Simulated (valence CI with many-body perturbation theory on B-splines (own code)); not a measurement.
Values are calculated unless marked as measured or tabulated.
# Ladder of approximations for Md XXXVI

Method: valence CI with perturbative core correlation (CI+MBPT): six valence electrons over a frozen Dirac-Fock core [Kr] 4d10 4f14, radial functions for each j: 9 s, 9 p, 8 d, 6 f, 3 g, 1 h, with the one-electron correlation potential Σ1 (screened to all orders), the two-electron term Σ2, the three-electron term Σ3, Breit, model QED; selected single and double excitations, second order for the rest, scaled by the run's own slope (own B-spline code, finite nucleus).

The last digits are not significant, and no measured levels were compared; by estimate large intervals hold to a few tenths of a per cent, small ones and those within an open d or f shell to about a per cent. Among the levels kept, up to 330 cm⁻¹ of a level comes from second order outside the variational space, and about a tenth of that is noise between levels of different J, which matters for small intervals. The list stops below the first excitations out of the core.

Each rung adds one term. CI alone is the Dirac-Coulomb CI over the frozen core; QED comes last and gives the full result, which names the levels. Energies are above (5s^2 5p1/2^2 5p3/2^2) J=2 on the same rung, in eV.

Levels are named by their leading jj configuration (3d3/2^4 stands for four electrons in 3d with j = 3/2), which in mixed levels can hold well under half, so a name can repeat and another be missing.

```tsv
Level	CI alone
(5s^2 5p1/2^2 5p3/2^2) J=0	6.70
(5s^2 5p1/2 5p3/2^3) J=1	127.64
(5s^2 5p1/2 5p3/2^3) J=2	130.87
(5s^2 5p1/2^2 5p3/2 5d3/2) J=2	131.49
(5s^2 5p1/2^2 5p3/2 5d3/2) J=0	133.48
(5s^2 5p1/2^2 5p3/2 5d3/2) J=1	134.17
(5s^2 5p1/2^2 5p3/2 5d3/2) J=3	134.42
(5s^2 5p1/2^2 5p3/2 5d5/2) J=4	155.40
(5s^2 5p1/2^2 5p3/2 5d5/2) J=2	158.41
(5s^2 5p1/2^2 5p3/2 5d5/2) J=3	166.75
(5s^2 5p1/2^2 5p3/2 5d5/2) J=1	169.13
(5s 5p1/2^2 5p3/2^3) J=2	217.32
(5s 5p1/2^2 5p3/2^3) J=1	226.87
```

**Question.** What do these energies become with core correlation, Breit and QED?

**Answer.** (5s^2 5p1/2^2 5p3/2^2) J=0 6.49 (-0.212); (5s^2 5p1/2 5p3/2^3) J=1 127.94 (+0.296); (5s^2 5p1/2 5p3/2^3) J=2 131.04 (+0.169); (5s^2 5p1/2^2 5p3/2 5d3/2) J=2 131.42 (-0.069); (5s^2 5p1/2^2 5p3/2 5d3/2) J=0 133.36 (-0.129); (5s^2 5p1/2^2 5p3/2 5d3/2) J=1 133.95 (-0.221); (5s^2 5p1/2^2 5p3/2 5d3/2) J=3 134.28 (-0.137); (5s^2 5p1/2^2 5p3/2 5d5/2) J=4 155.25 (-0.155); (5s^2 5p1/2^2 5p3/2 5d5/2) J=2 157.97 (-0.438); (5s^2 5p1/2^2 5p3/2 5d5/2) J=3 165.51 (-1.240); (5s^2 5p1/2^2 5p3/2 5d5/2) J=1 168.12 (-1.008); (5s 5p1/2^2 5p3/2^3) J=2 217.07 (-0.250); (5s 5p1/2^2 5p3/2^3) J=1 225.94 (-0.924).

**Question.** How does the ionisation energy move along the ladder, and which term matters most?

**Answer.** CI alone 1241.3, + Σ1 1243.6, + Σ2 1244.7, + Σ3 1244.4, + Breit 1243.4, + QED 1243.2 eV. The largest step is Σ1, 2.3 eV. NIST lists 1250 ± 60 eV (theoretical).

Run time: the calculation behind this took 7.5 min of wall time on one thread of Intel Xeon at 2.3 GHz. The host was shared, so the time is rough.
